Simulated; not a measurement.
A set of 12 reactions (ligand exchange), with CCSD(T)/CBS values in kJ/mol:

```csv
reaction,ΔE
`BN([SiH3])[SiH2]Cl` + `NBO` → `NBO[SiH2]Cl` + `BN[SiH3]`,-50.4
`[F][SnH]([F])[O]C(F)(F)F` + HI → `[F][SnH]([F])[I]` + `OC(F)(F)F`,-82.9
`[F][GeH]([AlH2])[SiH3]` + `C/C=C/S` → `C/C=C\[S][AlH2]` + `[F][GeH2][SiH3]`,-90.2
`C=C(F)S[SiH3]` + `C=CS` → `C=CS[SiH3]` + `C=C(F)S`,4.9
`[CH3][GeH2][TeH]` + H–F → `[CH3][GeH2][F]` + H₂Te,12.4
`C[SiH2][Al]([F])[F]` + H₂Se → `[F][Al]([F])[SeH]` + `C[SiH3]`,-109.7
`[F][GeH]([AlH2])[SiH3]` + `CCO` → `CC[O][AlH2]` + `[F][GeH2][SiH3]`,-112.2
`BBC=C` + `N[SiH2]CO` → `BN[SiH2]CO` + `BC=C`,-144.0
`[NH2][SnH]([F])[Cl]` + CH₃OH → `C[O][SnH]([F])[Cl]` + NH₃,-22.5
`CCCBN` + CH₃NH₂ → `CNBN` + `CCC`,-103.6
`C[C](=O)[GaH2]` + CH₃SH → `C[S][GaH2]` + `CC=O`,-119.1
`[OH][SbH][NH][SiH3]` + `OC(O)(O)O` → `OC(O)(O)O[SiH3]` + `[NH2][SbH][OH]`,-18.2
```

Calculated with an electronic-structure code (gas phase, PBE0-D4/def2-TZVP geometries, no zero-point term in ΔE). CBS: MP2 limit from def2 TZ/QZ plus the TZ coupled-cluster correction, frozen cores. This one scheme is used for every species. Double bonds are as drawn, so ΔE can hold a change between cis and trans. Functionals use def2-TZVPP. B3LYP here is the variant with VWN-RPA as its local correlation; programs differ in this. def2 core potentials past Kr. For Ga, Ge, I, Sb, Se, Sn, Te outer-core shells are correlated without core-valence functions, which leaves a few kJ/mol of doubt a bond. Scalar relativity is left out up to krypton. One conformer a species, not always the lowest.

**Question.** Give the mean, mean absolute and largest difference (level minus CCSD(T)/CBS, kJ/mol) for: PBE-D4, r2SCAN-D4, PBE0-D4, B3LYP-D4, PBE, r2SCAN, B3LYP, HF/def2-TZVPP, MP2/def2-TZVPP, CCSD/def2-TZVPP, HF/def2-QZVPP, MP2/def2-QZVPP, HF/CBS(def2), MP2/CBS(def2). (Best estimate.)

**Answer.** The calculation gave: 
```tsv
level	mean	mean absolute	largest
PBE-D4	5.1	6.3	17.6
r2SCAN-D4	-1.2	3.2	-12.1
PBE0-D4	2.8	4.8	12.5
B3LYP-D4	-0.2	3.9	11.5
PBE	4.4	7.7	17.4
r2SCAN	-1.5	3.5	-13.5
B3LYP	-1.3	7.1	-20.9
HF/def2-TZVPP	-7.7	11.2	-30.1
MP2/def2-TZVPP	-2.8	4.5	-12.1
CCSD/def2-TZVPP	-0.1	3.7	-12.3
HF/def2-QZVPP	-8.2	11.3	-32.2
MP2/def2-QZVPP	-3.2	4.9	-13.0
HF/CBS(def2)	-8.2	11.3	-32.5
MP2/CBS(def2)	-3.3	5.6	-13.4
```

The largest T1 diagnostic in the set is 0.017, for `C[C](=O)[GaH2]` (customary mark 0.02).

CCSD(T)/CBS is a level of theory with its own doubt, and the functionals carry their triple-zeta basis error, so these figures describe this set and don't rank the functionals.

Wall-clock times of runs on species here (2 to 15 atoms): PBE-D4/def2-TZVPP single point (46 runs), 0.2 to 5.5 s each on 2 to 4 threads, plus one NVIDIA H100 GPU for one of the runs; r2SCAN-D4/def2-TZVPP single point (46 runs), 0.5 to 8.5 s each on 2 to 4 threads, plus one NVIDIA H100 GPU for one of the runs; MP2/def2-QZVPP single point (33 runs), 4 to 35 s each on 2 to 4 threads, plus one NVIDIA H100 GPU for one of the runs; PBE0-D4/def2-TZVP vibrational analysis (36 runs), 1.2 s to 3.6 min each on 2 to 4 threads. They ran on various AMD EPYC, Arm Neoverse and Intel Xeon processors (where recorded). Some hosts and some GPUs were shared, so the times are rough. The program was a development build.
